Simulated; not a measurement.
`[F][InH][CH]([SiH3])Cl` + HBr → `[SiH3]C(Cl)Br` + `[F][InH2]`  (substitution at a C–In bond)

Isolated molecules relaxed with PBE0-D4/def2-TZVP; ΔE leaves out vibrations. CCSD(T)/CBS is the MP2 limit (def2-TZVPP, def2-QZVPP) plus CCSD(T) − MP2 in def2-TZVPP, frozen cores. DFT in def2-TZVPP. B3LYP here is the variant with VWN-RPA as its local correlation; programs differ in this. def2 core potentials past Kr. For Br, In outer-core shells are correlated without core-valence functions, which leaves a few kJ/mol of doubt a bond. Scalar relativity is left out up to krypton. Each species was taken in one conformer, which may not be the lowest.

```
             level  ΔE (kJ/mol)  difference from CCSD(T)/CBS
         r2SCAN-D4         50.5                         -7.6
           PBE0-D4         48.9                         -9.2
          B3LYP-D4         47.8                        -10.3
            B2PLYP         49.8                         -8.3
               PBE         45.4                        -12.7
            r2SCAN         49.9                         -8.2
              PBE0         47.6                        -10.5
             B3LYP         46.0                        -12.1
     HF/def2-TZVPP         46.2                        -11.9
SCS-MP2/def2-TZVPP         52.1                         -6.0
   CCSD/def2-TZVPP         54.3                         -3.8
CCSD(T)/def2-TZVPP         54.7                         -3.4
     HF/def2-QZVPP         46.5                        -11.6
SCS-MP2/def2-QZVPP         54.1                         -4.0
      HF/CBS(def2)         46.5                        -11.6
    CCSD/CBS(def2)         57.7                         -0.4
       CCSD(T)/CBS         58.1                            0
```

Largest T1 diagnostic among the species: 0.016.

In def2-TZVPP, CCSD(T) changes the Hartree–Fock value by +8.4 kJ/mol (the triples alone add +0.4 kJ/mol) and MP2 changes it by +9.8 kJ/mol.

CCSD(T)/CBS has its own doubt, a few kJ/mol and more with outer-core shells, so smaller differences from it don't rank the levels.

Wall-clock times of runs on species here (2 to 10 atoms): PBE0-D4/def2-TZVPP single point (4 runs), 0.5 to 3.1 s each on 2 to 4 threads; B3LYP-D4/def2-TZVPP single point (4 runs), 0.55 to 4.8 s each on 2 to 4 threads; PBE0-D4/def2-TZVP relaxation (4 runs), 2.5 to 40 s each on 2 to 4 threads; MP2/def2-QZVPP single point (2 runs), 16 to 19 s each on 4 threads; CCSD(T)/def2-QZVPP single point (2 runs), 6.5 to 46 s each on 2 threads; CCSD(T)/def2-TZVPP single point (4 runs), 0.89 s to 3 min each on 2 to 4 threads. They ran on various AMD EPYC, Arm Neoverse and Intel Xeon processors (where recorded). Some hosts were shared with other jobs. The program was a development build.
